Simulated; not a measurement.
All-electron atom: Es in [Rn] 5f11 7s1 7p1 (not the ground configuration). All-electron calculation, scalar-relativistic Kohn-Sham, PBE, spin-polarised, spherical densities, finite nucleus; open shells are filled with parallel spins first (spin-orbit coupling, left out, can overturn this in heavy ions); Fermi nuclear charge, rms radius 5.85 fm (estimated from 0.836 A^(1/3) + 0.57 fm). Program: a radial shooting solver on a logarithmic mesh with Libxc functionals.

Normalised radial functions P(r) = r R(r), r in bohr:

```
   r/bohr * 5f up (the largest magnitude, 0.995, reaches the edge; | marks zero)
0.0006014                             *
0.0008416                             *
 0.001168                             *
 0.001635                             *
 0.002288                             *
 0.003176                             *
 0.004444                             *
 0.006219                             *
 0.008702                             *
  0.01208                             *
   0.0169                             *
  0.02365                             *
  0.03284                             *
  0.04595                             |*
   0.0643                             | *
  0.08998                             |    *
   0.1249                             |        *
   0.1748                             |             *
   0.2446                             |            *
   0.3395                             |   *
   0.4751                  *          |
   0.6648     *                       |
   0.9303  *                          |
    1.291        *                    |
    1.807                *            |
    2.529                       *     |
    3.511                          *  |
    4.912                            *|
    6.874                             *
    9.619                             *
    13.35                             *
    18.69                             *
```

5f up: eigenvalue -7.017 eV, 1 radial node at r = 0.377 bohr, <r> = 1.15 bohr, 90 % of the charge inside 1.86 bohr.

The calculation behind this took 0.36 s of wall time on one thread (processor not recorded).
